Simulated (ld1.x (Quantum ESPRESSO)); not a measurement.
Building the PAW potential for palladium (Pd) (LDA (PZ), scalar-relativistic).

Input for ld1.x (Quantum ESPRESSO) 7.5:

```
&input
   title='Pd', zed=46., rel=1, dft='PZ', iswitch=3,
   config='[Kr] 4d9 5s0 5p0',
   nld=3, rlderiv=2.05, eminld=-9.0, emaxld=5.0, deld=0.04
 /
 &inputp
   pseudotype=3, lpaw=.true., tm=.true., lloc=-1, rcloc=1.15,
   nlcc=.true., new_core_ps=.true.,
   which_augfun='BESSEL', rmatch_augfun=1.30,
   file_pseudopw='Pd.UPF', file_wfcaegen='ae.wfc', file_wfcncgen='nc.wfc', file_beta='beta', file_chi='chi', file_wfcusgen='us.wfc'
 /
6
4S  1  0   2.00   0.00  1.25  1.40  0.0
5S  2  0   0.00   0.00  1.25  1.40  0.0
4P  2  1   6.00   0.00  1.65  1.80  0.0
5P  3  1   0.00   0.00  1.65  1.80  0.0
4D  3  2   9.00   0.00  1.65  1.90  0.0
4D  3  2   0.00   3.55  1.65  1.90  0.0
 &test
   configts(1)='4s2 4p6 4d9 5s0 5p0'
 /
```

Command:

```bash
ld1.x < Pd.in > Pd.out
```

Output (shortened: banner, matrices, multipoles, cross overlaps and the repeated all-electron block are left out):

```
Program LD1 v.7.5
     --------------------------- All-electron run ----------------------------

     Pd
     scalar relativistic calculation

     atomic number is 46.00
     dft =PZ   lsd =0 sic =0 latt =0  beta=0.20 tr2=1.0E-14
     Exchange-correlation= PZ
                           (   1   1   0   0   0   0   0)
     mesh =1235 r(mesh) =  99.12271 a.u. xmin = -7.00 dx = 0.01250
     1 Ry =  13.60569312 eV, c = 137.03599908

     n l     nl                  e(Ry)          e(Ha)          e(eV)
     1 0     1S 1( 2.00)     -1774.7826      -887.3913    -24147.1475
     2 0     2S 1( 2.00)      -259.9029      -129.9515     -3536.1593
     2 1     2P 1( 6.00)      -233.2607      -116.6303     -3173.6729
     3 0     3S 1( 2.00)       -47.5093       -23.7547      -646.3975
     3 1     3P 1( 6.00)       -38.7520       -19.3760      -527.2484
     4 0     4S 1( 2.00)        -7.1138        -3.5569       -96.7877
     4 1     4P 1( 6.00)        -4.6033        -2.3017       -62.6317
     3 2     3D 1(10.00)       -24.7974       -12.3987      -337.3863
     4 2     4D 1( 9.00)        -1.0942        -0.5471       -14.8873
     5 0     5S 1( 0.00)        -0.8365        -0.4182       -11.3810
     5 1     5P 1( 0.00)        -0.4693        -0.2347        -6.3853

     final scf error:  4.6E-15 reached in  28 iterations

     Etot =  -10081.571572 Ry,   -5040.785786 Ha, -137166.769000 eV

     Ekin =   10454.391024 Ry,    5227.195512 Ha,  142239.236055 eV
     Encl =  -24334.350848 Ry,  -12167.175424 Ha, -331085.709984 eV
     Eh   =    4075.872646 Ry,    2037.936323 Ha,   55455.072426 eV
     Exc  =    -277.484393 Ry,    -138.742197 Ha,   -3775.367498 eV

     normalization and overlap integrals

     s(1S/1S) =  1.000000  <r> =   0.0319  <r2> =    0.0014  r(max) =   0.0207
     s(2S/2S) =  1.000000  <r> =   0.1385  <r2> =    0.0226  r(max) =   0.1175
     s(2P/2P) =  1.000000  <r> =   0.1207  <r2> =    0.0178  r(max) =   0.0938
     s(3S/3S) =  1.000000  <r> =   0.3800  <r2> =    0.1652  r(max) =   0.3443
     s(3P/3P) =  1.000000  <r> =   0.3792  <r2> =    0.1671  r(max) =   0.3358
     s(4S/4S) =  1.000000  <r> =   0.9444  <r2> =    1.0121  r(max) =   0.8469
     s(4P/4P) =  1.000000  <r> =   1.0395  <r2> =    1.2412  r(max) =   0.9129
     s(3D/3D) =  1.000000  <r> =   0.3579  <r2> =    0.1529  r(max) =   0.2819
     s(4D/4D) =  1.000000  <r> =   1.4635  <r2> =    2.6242  r(max) =   1.0875
     s(5S/5S) =  1.000000  <r> =   2.8459  <r2> =    9.2031  r(max) =   2.4202
     s(5P/5P) =  1.000000  <r> =   3.6760  <r2> =   15.4955  r(max) =   3.0690

     ------------------------ End of All-electron run ------------------------

     --------------------- Generating PAW atomic setup --------------------

      Generating local potential from pseudized AE potential:
      Matching radius rcloc =   1.1500

      Local pseudo, rcloc= 1.158 Estimated cut-off energy=    18.54 Ry

      Computing core charge for nlcc:

       r > 0.61 : true rho core
      Core charge pseudized with two Bessel functions
      Integrated core pseudo-charge :  17.08
      Wfc-us  4S rcutus= 1.414  Estimated cut-off energy=    26.95 Ry
      Wfc-us  5S rcutus= 1.414  Estimated cut-off energy=    53.09 Ry
      Wfc-us  4P rcutus= 1.815  Estimated cut-off energy=    26.27 Ry
      Wfc-us  5P rcutus= 1.815  Estimated cut-off energy=    49.28 Ry
      Wfc-us  4D rcutus= 1.909  Estimated cut-off energy=    32.07 Ry
      Wfc-us  4D rcutus= 1.909  Estimated cut-off energy=    28.19 Ry

     Required augmentation: BESSEL   radius:    1.300000
     Suggested rho cutoff for augmentation:  57.70 Ry

     Estimated PAW energy = -501.447376 Ryd

     ------------------- End of pseudopotential generation -------------------

     Computing logarithmic derivative in   2.04445
     Computing logarithmic derivative in   2.04445
     Computing the partial wave expansion
     R is outside the sphere for l=    0 j= 0.00
     R is outside the sphere for l=    0 j= 0.00
     R is outside the sphere for l=    1 j= 0.00
     R is outside the sphere for l=    1 j= 0.00
     R is outside the sphere for l=    2 j= 0.00
     R is outside the sphere for l=    2 j= 0.00

     ---------------------- Testing the pseudopotential ----------------------

     Pd
     scalar relativistic calculation

     atomic number is 46.00   valence charge is 18.00
     dft = SLA  PZ   NOGX NOGC   lsd =0 sic =0 latt =0  beta=0.20 tr2=1.0E-14
     mesh =1235 r(mesh) =  99.12271 xmin = -7.00 dx = 0.01250

     n l     nl             e AE (Ry)        e PS (Ry)    De AE-PS (Ry)
     1 0     4S   1( 2.00)       -7.11377       -7.11377        0.00001
     2 1     4P   1( 6.00)       -4.60334       -4.60334       -0.00000
     3 2     4D   1( 9.00)       -1.09420       -1.09420        0.00000
     2 0     5S   1( 0.00)       -0.83649       -0.83648       -0.00000
     3 1     5P   1( 0.00)       -0.46931       -0.46931        0.00000

     eps = 4.9E-16  iter =  6

     Etot =  -10081.571572 Ry,   -5040.785786 Ha, -137166.769000 eV
     Etotps =  -501.447347 Ry,    -250.723673 Ha,   -6822.538720 eV

     Ekin =     347.136235 Ry,     173.568118 Ha,    4723.029086 eV
     Encl =    -782.872013 Ry,    -391.436006 Ha,  -10651.516358 eV
     Ehrt =     211.772845 Ry,     105.886423 Ha,    2881.316342 eV
     Ecxc =    -277.484415 Ry,    -138.742207 Ha,   -3775.367790 eV
     (Ecc =     -76.826021 Ry,     -38.413010 Ha,   -1045.271262 eV)

     ---------------------- End of pseudopotential test ----------------------
```

The ghost test of this file was not conclusive. Its overlap operator is not positive definite in a basis up to 400 Ry (lowest eigenvalue s -0.06, p -0.29), so the file is unfit for use: the generalised eigenproblem breaks down once the basis is large enough, and its test numbers describe a broken file.

Generation and configuration tests took about 3 s on one core of a shared server CPU.

Transferability test of the new file with ld1.x, input:

```
&input
   title='Pd', zed=46., rel=1, dft='PZ', iswitch=2,
   config='[Kr] 4d9 5s0 5p0'
 /
 &test
   file_pseudo='Pd.UPF', nconf=10,
   configts(1)='4s2 4p6 4d9 5s0 5p0',
   configts(2)='4s2 4p6 4d10 5s0 5p0',
   configts(3)='4s2 4p6 4d8 5s0 5p0',
   configts(4)='4s2 4p6 4d7 5s0 5p0',
   configts(5)='4s2 4p6 4d8 5s1 5p0',
   configts(6)='4s1 4p6 4d10 5s0 5p0',
   configts(7)='4s2 4p6 4d9 5s1 5p0',
   configts(8)='4s2 4p6 4d6 5s0 5p0',
   configts(9)='4s2 4p6 4d9 5s0 5p0', lsdts(9)=1,
   configts(10)='4s2 4p6 4d8 5s0 5p0', lsdts(10)=1
 /
```

```bash
ld1.x < Pd.test.in > Pd.test.out
```

Pseudopotential blocks of its output, shortened (energy terms left out):

```
     ---------------------- Testing the pseudopotential ----------------------

     n l     nl             e AE (Ry)        e PS (Ry)    De AE-PS (Ry)
     1 0     4S   1( 2.00)       -7.11377       -7.11377        0.00001
     2 1     4P   1( 6.00)       -4.60334       -4.60334       -0.00000
     3 2     4D   1( 9.00)       -1.09420       -1.09420        0.00000
     2 0     5S   1( 0.00)       -0.83649       -0.83648       -0.00000
     3 1     5P   1( 0.00)       -0.46931       -0.46931        0.00000

     eps = 4.9E-16  iter =  6

     Etot =  -10081.571572 Ry,   -5040.785786 Ha, -137166.769000 eV
     Etotps =  -501.447347 Ry,    -250.723673 Ha,   -6822.538720 eV

     ---------------------- End of pseudopotential test ----------------------

          ---------------------- Testing the pseudopotential ----------------------

     n l     nl             e AE (Ry)        e PS (Ry)    De AE-PS (Ry)
     1 0     4S   1( 2.00)       -6.27962       -6.28098        0.00136
     2 1     4P   1( 6.00)       -3.77514       -3.77617        0.00103
     3 2     4D   1(10.00)       -0.31692       -0.31719        0.00027
     2 0     5S   1( 0.00)       -0.26598       -0.26584       -0.00013
     3 1     5P   1( 0.00)       -0.02638       -0.02638        0.00000

     eps = 2.2E-15  iter = 13

     Etot =  -10082.261635 Ry,   -5041.130817 Ha, -137176.157790 eV
     Etotps =  -502.137615 Ry,    -251.068807 Ha,   -6831.930295 eV
     dEtot_ae =      -0.690063 Ry
     dEtot_ps =      -0.690268 Ry,   Delta E=       0.000205 Ry

     ---------------------- End of pseudopotential test ----------------------

          ---------------------- Testing the pseudopotential ----------------------

     n l     nl             e AE (Ry)        e PS (Ry)    De AE-PS (Ry)
     1 0     4S   1( 2.00)       -8.12508       -8.12119       -0.00389
     2 1     4P   1( 6.00)       -5.60258       -5.59950       -0.00308
     3 2     4D   1( 8.00)       -2.02678       -2.02532       -0.00146
     2 0     5S   1( 0.00)       -1.51294       -1.51293       -0.00001
     3 1     5P   1( 0.00)       -1.04520       -1.04582        0.00063

     eps = 1.5E-15  iter = 21

     Etot =  -10080.022147 Ry,   -5040.011074 Ha, -137145.688006 eV
     Etotps =  -499.898436 Ry,    -249.949218 Ha,   -6801.464709 eV
     dEtot_ae =       1.549424 Ry
     dEtot_ps =       1.548911 Ry,   Delta E=       0.000513 Ry

     ---------------------- End of pseudopotential test ----------------------

          ---------------------- Testing the pseudopotential ----------------------

     n l     nl             e AE (Ry)        e PS (Ry)    De AE-PS (Ry)
     1 0     4S   1( 2.00)       -9.26779       -9.25704       -0.01075  !
     2 1     4P   1( 6.00)       -6.72765       -6.71918       -0.00847  !
     3 2     4D   1( 7.00)       -3.07666       -3.07212       -0.00454
     2 0     5S   1( 0.00)       -2.27029       -2.27025       -0.00004
     3 1     5P   1( 0.00)       -1.71321       -1.71711        0.00391

     eps = 3.2E-15  iter = 21

     Etot =  -10077.479460 Ry,   -5038.739730 Ha, -137111.092985 eV
     Etotps =  -497.358360 Ry,    -248.679180 Ha,   -6766.905222 eV
     dEtot_ae =       4.092112 Ry
     dEtot_ps =       4.088987 Ry,   Delta E=       0.003125 Ry

     ---------------------- End of pseudopotential test ----------------------

          ---------------------- Testing the pseudopotential ----------------------

     n l     nl             e AE (Ry)        e PS (Ry)    De AE-PS (Ry)
     1 0     4S   1( 2.00)       -7.42290       -7.41933       -0.00357
     2 1     4P   1( 6.00)       -4.90013       -4.89723       -0.00290
     3 2     4D   1( 8.00)       -1.33728       -1.33598       -0.00130
     2 0     5S   1( 1.00)       -0.94291       -0.94291        0.00000
     3 1     5P   1( 0.00)       -0.54766       -0.54781        0.00015

     eps = 3.3E-15  iter = 22

     Etot =  -10081.247631 Ry,   -5040.623815 Ha, -137162.361561 eV
     Etotps =  -501.124092 Ry,    -250.562046 Ha,   -6818.140611 eV
     dEtot_ae =       0.323941 Ry
     dEtot_ps =       0.323255 Ry,   Delta E=       0.000686 Ry

     ---------------------- End of pseudopotential test ----------------------

          ---------------------- Testing the pseudopotential ----------------------

     n l     nl             e AE (Ry)        e PS (Ry)    De AE-PS (Ry)
     1 0     4S   1( 1.00)       -7.24511       -7.23562       -0.00949  !
     2 1     4P   1( 6.00)       -4.71786       -4.71128       -0.00658  !
     3 2     4D   1(10.00)       -1.16238       -1.16045       -0.00193
     2 0     5S   1( 0.00)       -0.84225       -0.84272        0.00047
     3 1     5P   1( 0.00)       -0.46973       -0.47020        0.00048

     eps = 1.6E-15  iter = 15

     Etot =  -10075.522437 Ry,   -5037.761218 Ha, -137084.466331 eV
     Etotps =  -495.399624 Ry,    -247.699812 Ha,   -6740.255264 eV
     dEtot_ae =       6.049135 Ry
     dEtot_ps =       6.047722 Ry,   Delta E=       0.001412 Ry

     ---------------------- End of pseudopotential test ----------------------

          ---------------------- Testing the pseudopotential ----------------------

     n l     nl             e AE (Ry)        e PS (Ry)    De AE-PS (Ry)
     1 0     4S   1( 2.00)       -6.52379       -6.52354       -0.00026
     2 1     4P   1( 6.00)       -4.01117       -4.01088       -0.00029
     3 2     4D   1( 9.00)       -0.50715       -0.50708       -0.00006
     2 0     5S   1( 1.00)       -0.34245       -0.34250        0.00005
     3 1     5P   1( 0.00)       -0.06672       -0.06674        0.00002

     eps = 3.5E-15  iter = 13

     Etot =  -10082.156101 Ry,   -5041.078051 Ha, -137174.721931 eV
     Etotps =  -502.032016 Ry,    -251.016008 Ha,   -6830.493548 eV
     dEtot_ae =      -0.584530 Ry
     dEtot_ps =      -0.584669 Ry,   Delta E=       0.000139 Ry

     ---------------------- End of pseudopotential test ----------------------

          ---------------------- Testing the pseudopotential ----------------------

     n l     nl             e AE (Ry)        e PS (Ry)    De AE-PS (Ry)
     1 0     4S   1( 2.00)      -10.51636      -10.49540       -0.02096  !
     2 1     4P   1( 6.00)       -7.95382       -7.93756       -0.01626  !
     3 2     4D   1( 6.00)       -4.22328       -4.21372       -0.00957  !
     2 0     5S   1( 0.00)       -3.09550       -3.09605        0.00055
     3 1     5P   1( 0.00)       -2.45669       -2.46996        0.01327  !

     eps = 4.8E-15  iter = 19

     Etot =  -10073.837384 Ry,   -5036.918692 Ha, -137061.540014 eV
     Etotps =  -493.722713 Ry,    -246.861357 Ha,   -6717.439723 eV
     dEtot_ae =       7.734188 Ry
     dEtot_ps =       7.724634 Ry,   Delta E=       0.009554 Ry

     ---------------------- End of pseudopotential test ----------------------

          ---------------------- Testing the pseudopotential ----------------------

     n l     nl             e AE (Ry)        e PS (Ry)    De AE-PS (Ry)
     1 0     4S   1( 1.00)       -7.13522       -7.13511       -0.00011
     2 1     4P   1( 3.00)       -4.62535       -4.62532       -0.00002
     3 2     4D   1( 5.00)       -1.11442       -1.11445        0.00003
     2 0     5S   1( 0.00)       -0.84493       -0.84491       -0.00001
     3 1     5P   1( 0.00)       -0.47404       -0.47406        0.00002
     1 0     4S   2( 1.00)       -7.08986       -7.08998        0.00013
     2 1     4P   2( 3.00)       -4.57893       -4.57895        0.00002
     3 2     4D   2( 4.00)       -1.07194       -1.07191       -0.00003
     2 0     5S   2( 0.00)       -0.82722       -0.82723        0.00001
     3 1     5P   2( 0.00)       -0.46410       -0.46408       -0.00001

     eps = 5.5E-15  iter = 13

     Etot =  -10081.582187 Ry,   -5040.791093 Ha, -137166.913426 eV
     Etotps =  -501.457976 Ry,    -250.728988 Ha,   -6822.683341 eV
     dEtot_ae =      -0.010615 Ry
     dEtot_ps =      -0.010629 Ry,   Delta E=       0.000014 Ry

     ---------------------- End of pseudopotential test ----------------------

          ---------------------- Testing the pseudopotential ----------------------

     n l     nl             e AE (Ry)        e PS (Ry)    De AE-PS (Ry)
     1 0     4S   1( 1.00)       -8.16905       -8.16488       -0.00418
     2 1     4P   1( 3.00)       -5.64767       -5.64447       -0.00320
     3 2     4D   1( 5.00)       -2.06928       -2.06787       -0.00142
     2 0     5S   1( 0.00)       -1.53230       -1.53223       -0.00007
     3 1     5P   1( 0.00)       -1.05797       -1.05891        0.00094
     1 0     4S   2( 1.00)       -8.07142       -8.06781       -0.00361
     2 1     4P   2( 3.00)       -5.54792       -5.54491       -0.00302
     3 2     4D   2( 3.00)       -1.97581       -1.97425       -0.00156
     2 0     5S   2( 0.00)       -1.48958       -1.48962        0.00004
     3 1     5P   2( 0.00)       -1.02963       -1.02997        0.00034

     eps = 8.7E-15  iter = 20

     Etot =  -10080.068807 Ry,   -5040.034404 Ha, -137146.322849 eV
     Etotps =  -499.945175 Ry,    -249.972588 Ha,   -6802.100633 eV
     dEtot_ae =       1.502764 Ry
     dEtot_ps =       1.502172 Ry,   Delta E=       0.000593 Ry

     ---------------------- End of pseudopotential test ----------------------
```
